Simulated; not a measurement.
Total energies of C$_{2}$H$_{9}$AlOSi.

```xyz
14

C     1.0422   -1.4780   -0.4845
C     0.4431   -0.1309   -0.7455
Al    1.1526    1.5973   -0.1768
O    -0.1962    0.4132    0.5466
Si   -1.8224    0.2184    0.8501
H     1.5295   -1.8187   -1.4026
H     0.3012   -2.2351   -0.2035
H     1.8052   -1.4347    0.2957
H    -0.3473   -0.1570   -1.5002
H     2.4444    1.6143    0.7435
H     0.4734    2.9181   -0.7387
H    -2.6077    0.8123   -0.2602
H    -2.1005    0.9121    2.1281
H    -2.1175   -1.2315    0.9481
```

Charge 0, multiplicity 1. The bonds changed during the relaxation, so this is another structure than the one it started from. The geometry is a stationary point of PBE0-D4/def2-TZVP. It is one conformer, not always the lowest. Basis def2-TZVPP, the Gaussian-basis code of the program.

RPA on PBE orbitals: Hartree–Fock energy of these orbitals -686.71876 Eh, correlation -1.38897 Eh (frozen core).

```json
{"functional": "LDA (SPW92)", "energy without D4 (Eh)": "-685.31317", "D4 term (kJ/mol)": "–"}
{"functional": "PBE", "energy without D4 (Eh)": "-688.36307", "D4 term (kJ/mol)": "-30.8"}
{"functional": "revPBE", "energy without D4 (Eh)": "-688.68598", "D4 term (kJ/mol)": "-90.4"}
{"functional": "BLYP", "energy without D4 (Eh)": "-688.79089", "D4 term (kJ/mol)": "-66.7"}
{"functional": "r2SCAN", "energy without D4 (Eh)": "-688.71689", "D4 term (kJ/mol)": "-7.8"}
{"functional": "B97M-V", "energy without D4 (Eh)": "-688.71488", "D4 term (kJ/mol)": "–"}
{"functional": "PBE0", "energy without D4 (Eh)": "-688.43510", "D4 term (kJ/mol)": "-26.2"}
{"functional": "B3LYP", "energy without D4 (Eh)": "-688.91559", "D4 term (kJ/mol)": "-49.4"}
{"functional": "r2SCANh", "energy without D4 (Eh)": "-688.70619", "D4 term (kJ/mol)": "-8.3"}
{"functional": "r2SCAN0", "energy without D4 (Eh)": "-688.69135", "D4 term (kJ/mol)": "-9.2"}
{"functional": "HSE06 (plane-wave form)", "energy without D4 (Eh)": "-688.41339", "D4 term (kJ/mol)": "-24.5"}
{"functional": "BHLYP", "energy without D4 (Eh)": "-688.77583", "D4 term (kJ/mol)": "-38.5"}
{"functional": "CAM-B3LYP", "energy without D4 (Eh)": "-688.80243", "D4 term (kJ/mol)": "-26.8"}
{"functional": "LC-ωPBE", "energy without D4 (Eh)": "-688.59467", "D4 term (kJ/mol)": "–"}
{"functional": "ωB97X-V", "energy without D4 (Eh)": "-688.73052", "D4 term (kJ/mol)": "–"}
{"functional": "ωB97M-V", "energy without D4 (Eh)": "-688.74335", "D4 term (kJ/mol)": "–"}
{"functional": "B2PLYP", "energy without D4 (Eh)": "-688.49471", "D4 term (kJ/mol)": "–"}
{"functional": "PBE-QIDH", "energy without D4 (Eh)": "-688.24594", "D4 term (kJ/mol)": "–"}
```

B3LYP takes the VWN-RPA correlation (the form of Gaussian; ORCA's B3LYP/G). HSE06 is the plane-wave form, built on full-range PBE exchange. The double hybrids freeze the cores in their second-order part.

LC-ωPBE has ω = 0.4 bohr⁻¹.

Wall-clock times of runs on this molecule (14 atoms): LC-wPBE/def2-TZVPP single point, 3.8 s; PBE0-D4/def2-TZVPP single point, 4.2 s; wB97X-V/def2-TZVPP single point, 12 s; wB97M-V/def2-TZVPP single point, 17 s; PBE0-D4/def2-TZVP relaxation, 52 s; PBE0-D4/def2-TZVP vibrational analysis, 4.4 min. They ran on 4 threads of Arm Neoverse V1. The hosts were shared, so the times are rough. The program was a development build.
